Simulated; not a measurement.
Correlation energies from several functionals, in hartree. Species: Cn [Rn] 5f14 6d10 7s2; Cd [Kr] 4d10 5s2. All-electron calculation, non-relativistic Kohn-Sham, LDA (Slater exchange, Perdew-Wang correlation), spin-polarised, spherical densities, point nucleus. Program: a radial shooting solver on a logarithmic mesh with Libxc functionals. Every spin shell is full or empty, so the densities are truly spherical. Functionals are evaluated on that one density, not self-consistently.

PW92: Cn -12.205; Cd -4.5507
VWN5: Cn -12.251; Cd -4.5705
PZ: Cn -12.223; Cd -4.5489
Wigner: Cn -6.0873; Cd -2.5603
PBE: Cn -7.4196; Cd -2.5332
PBEsol: Cn -8.2423; Cd -2.8702
LYP: Cn -6.2583; Cd -2.4253
P86: Cn -8.2934; Cd -2.8738
AM05: Cn -11.581; Cd -4.2347
OP (B88): Cn -6.1751; Cd -2.3505
TPSS: Cn -7.4146; Cd -2.5359
SCAN: Cn -7.4783; Cd -2.5409
r2SCAN: Cn -7.4781; Cd -2.5564
B95: Cn -9.2866; Cd -3.0771
Tao-Mo: Cn -7.2912; Cd -2.4463

Run times: of two timed runs behind this, the shorter took 0.33 s of wall time and the longer 0.52 s, on one thread (processor not recorded).
